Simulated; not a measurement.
Values are calculated unless marked as measured or tabulated.
Ionisation ladder of tellurium, from Te to Te8+. Each ion is in the ground configuration listed by NIST, and IE = E(next ion) - E(this ion). Level of theory: scalar-relativistic Kohn-Sham, PBE, spin-polarised, spherical densities, finite nucleus; open shells are filled with parallel spins first (spin-orbit coupling, left out, can overturn this in heavy ions); Fermi nuclear charge, rms radius 4.7423 fm (a radial shooting solver on a logarithmic mesh with Libxc functionals).

Te: configuration [Kr] 4d10 5s2 5p4; IE, Delta-SCF (eV) 8.646; -e(HOMO) (eV) 5.199; HOMO 5p down; IE, NIST (eV) 9.010; kind exp.; error (eV) -0.364
Te+: configuration [Kr] 4d10 5s2 5p3; IE, Delta-SCF (eV) 18.738; -e(HOMO) (eV) 14.531; HOMO 5p up; IE, NIST (eV) 18.6; kind exp.; error (eV) +0.138
Te2+: configuration [Kr] 4d10 5s2 5p2; IE, Delta-SCF (eV) 27.536; -e(HOMO) (eV) 23.057; HOMO 5p up; IE, NIST (eV) 27.84; kind exp.; error (eV) -0.304
Te3+: configuration [Kr] 4d10 5s2 5p1; IE, Delta-SCF (eV) 36.748; -e(HOMO) (eV) 32.097; HOMO 5p up; IE, NIST (eV) 37.416; kind exp.; error (eV) -0.667
Te4+: configuration [Kr] 4d10 5s2; IE, Delta-SCF (eV) 58.775; -e(HOMO) (eV) 53.237; HOMO 5s; IE, NIST (eV) 59; kind exp.; error (eV) -0.525
Te5+: configuration [Kr] 4d10 5s1; IE, Delta-SCF (eV) 71.460; -e(HOMO) (eV) 65.675; HOMO 5s up; IE, NIST (eV) 69; kind theory; error (eV) +2.360
Te6+: configuration [Kr] 4d10; IE, Delta-SCF (eV) 124.36; -e(HOMO) (eV) 113.74; HOMO 4d; IE, NIST (eV) 124.2; kind exp.; error (eV) +0.2
Te7+: configuration [Kr] 4d9; IE, Delta-SCF (eV) 146.20; -e(HOMO) (eV) 135.18; HOMO 4d down; IE, NIST (eV) 143; kind theory; error (eV) +3.2
Te8+: configuration [Kr] 4d8; IE, Delta-SCF (eV) 168.81; -e(HOMO) (eV) 157.42; HOMO 4d down; IE, NIST (eV) 167; kind theory; error (eV) +1.8

Reference values: NIST Atomic Spectra Database (exp. = measured, semi-emp. = semi-empirical, theory = theoretical value adopted there). Errors are taken from the NIST values before rounding. The ionisation energy per charge of the ion left behind rises most, in proportion, at Te6+ ([Kr] 4d10), from 11.910 to 17.766 eV. Against the entries that are not theoretical the mean signed error is -1.2 % and the largest -4.0 %. Open shells are spherical and high-spin; term and fine-structure splittings are not resolved. Spin-orbit splitting is averaged out at the scalar-relativistic level.

Cost: 10 timed runs behind this needed 0.2 to 4.3 s of wall time each (median 0.23 s), on one thread (processor not recorded).
